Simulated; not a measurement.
Values are calculated unless marked as measured or tabulated.
Isoelectronic series with 86 electrons, each ion in its NIST ground configuration. Level of theory: Dirac Kohn-Sham, PBEsol, spin-unpolarised, spherical densities, point nucleus; open shells are shared between the two j in proportion to 2j + 1 (a radial shooting solver on a logarithmic mesh with Libxc functionals). Total energies (hartree) and orbital eigenvalues (Ry):

| ion | configuration | E (hartree) | 6p3/2 | 6p1/2 | 6s1/2 | 5d5/2 |
|---|---|---|---|---|---|---|
| Rn | [Rn] | -23615.2460 | -0.50018 | -0.76332 | -1.60011 | -3.24356 |
| Fr+ | [Rn] | -24322.3794 | -1.19067 | -1.53200 | -2.46919 | -4.44734 |
| Ra2+ | [Rn] | -25043.3460 | -1.99363 | -2.42065 | -3.45934 | -5.79823 |
| Ac3+ | [Rn] | -25778.3247 | -2.89328 | -3.41377 | -4.55427 | -7.27680 |
| Th4+ | [Rn] | -26527.5116 | -3.88077 | -4.50287 | -5.74533 | -8.87208 |
| Pa5+ | [Rn] | -27291.1182 | -4.95037 | -5.68264 | -7.02727 | -10.57693 |
| U6+ | [Rn] | -28069.3709 | -6.09808 | -6.94956 | -8.39664 | -12.38635 |
| Np7+ | [Hg] 5f1 6p5 | -28862.0312 | -7.22040 | -8.17891 | -9.71108 | -14.03786 |
| Pu8+ | [Hg] 5f3 6p3 | -29669.5773 | -8.28455 | -9.33498 | -10.93515 | -15.47850 |
| Am9+ | [Hg] 5f3 6p3 | -30493.6645 | -9.61668 | -10.81043 | -12.51341 | -17.50965 |
| Cm10+ | [Hg] 5f4 6p2 | -31333.2539 | -10.88894 | -12.21251 | -14.00207 | -19.33332 |

Run times: 11 timed runs behind this took 0.25 to 0.31 s of wall time each (median 0.28 s), on one thread (processor not recorded).
